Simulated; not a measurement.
Total energies of CrCl tetracyanoporphyrin (C24H8ClCrN8) from the program at r2SCAN-D4/def2-SVP, gas phase (1 Eh = 27.2114 eV = 2625.5 kJ/mol). The reference geometry is relaxed at PBE-D4/def2-SVP.

| state | geometry | energy (Eh) |
| --- | --- | --- |
| charge 0 quartet | reference | -2860.16311 |
| charge 1 quintet | reference | -2859.85999 |
| free N atom (quartet) | – | -54.51540 |
| free C atom (triplet) | – | -37.78739 |
| free H atom (doublet) | – | -0.49921 |
| free Cr atom (septet) | – | -1044.26563 |
| free Cl atom (doublet) | – | -459.95999 |

Single mean-field runs in def2-SVP are fitted with def2-universal-jkfit.

Other spin states of the ions weren't run at this level and may lie lower.

Problem. Work out the vertical ionisation energy to the quintet.

Solution. E(charge 1 quintet) − E(charge 0 quartet) = -2859.85999 − (-2860.16311) = 0.30312 Eh = 8.25 eV. For comparison, −ε of the highest occupied level of the spin that leaves is 6.67 eV at this level, 1.58 eV less.

Problem. What is the binding energy per atom against free atoms?

Solution. Atoms: 8 × (-54.51540) + 24 × (-37.78739) + 8 × (-0.49921) + 1 × (-1044.26563) + 1 × (-459.95999) = -2851.23986 Eh. Binding: -2851.23986 − (-2860.16311) = 8.92325 Eh = 242.81 eV, or 5.78 eV for each of 42 atoms (no zero-point energy, no counterpoise term).

At r2SCAN-D4/def2-SVP the highest occupied level of the quartet has α spin (-6.51 eV), and emptying it gives a triplet, which wasn't run; the ionisation energy to the quintet shown is then probably not the lowest one. The doublet lies 1.09 eV above the quartet at this level but is left out (at the level of its geometry, ⟨S²⟩ 1.76, where a pure state has 0.75).

Cost: of two timed runs behind this (r2SCAN-D4/def2-SVP single point; inputs of 42 atoms), the shorter needed 9.5 s of wall time and the longer 11 s, on one NVIDIA H100 GPU, with 2 threads of AMD EPYC 7R13. Launch command: `dft run in.yaml --threads 2 --pin off --events-out ev --progress --plain --max-ram 20480MiB --backend cuda --devices 0, --max-vram 18GiB`. The hosts and some GPUs were shared with other jobs. The program was a development build.
